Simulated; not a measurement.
Task: Species: the curium ion Cm52+. Configuration: [Kr] 4d8 (the NIST ground configuration). All-electron calculation, Dirac Kohn-Sham, BLYP, spin-unpolarised, spherical densities, finite nucleus; open shells fill j = l - 1/2 first; Fermi nuclear charge, rms radius 5.8153 fm. Program: a radial shooting solver on a logarithmic mesh with Libxc functionals. Some entries of the table are withheld. Estimate them.

orbital  occ.  eigenvalue (hartree)  <r> (bohr)  <r^2> (bohr^2)
1s1/2       2             -4814.424     0.01281       0.0002319
2s1/2       2             -992.5293     0.05289        0.003389
2p1/2       2             -962.9850         (1)        0.002308
2p3/2       4             -788.7500         (2)        0.003466
3s1/2       2             -324.1572      0.1369         0.02161
3p1/2       2             -310.7142      0.1282         0.01928
3p3/2       4             -269.3117      0.1467         0.02501
3d3/2       4                   (3)      0.1262         0.01862
3d5/2       6                   (4)      0.1316         0.02011
4s1/2       2             -144.9771      0.2797         0.08833
4p1/2       2             -138.8946      0.2749         0.08603
4p3/2       4             -125.6502      0.3036          0.1045
4d3/2       4             -116.2737         (5)             (6)
4d5/2       4             -113.6521         (7)             (8)
5s1/2       0             -81.41319      0.4893          0.2680
5p1/2       0             -78.49584         (9)          0.2700
5p3/2       0             -73.01317        (10)          0.3148

Result: 
(1) 2p1/2 <r> (bohr): 0.04253
(2) 2p3/2 <r> (bohr): 0.05332
(3) 3d3/2 eigenvalue (hartree): -248.3153
(4) 3d5/2 eigenvalue (hartree): -240.0874
(5) 4d3/2 <r> (bohr): 0.2911
(6) 4d3/2 <r^2> (bohr^2): 0.09723
(7) 4d5/2 <r> (bohr): 0.2988
(8) 4d5/2 <r^2> (bohr^2): 0.1022
(9) 5p1/2 <r> (bohr): 0.4901
(10) 5p3/2 <r> (bohr): 0.5296

The calculation behind this needed 0.1 s of wall time on one thread (processor not recorded).
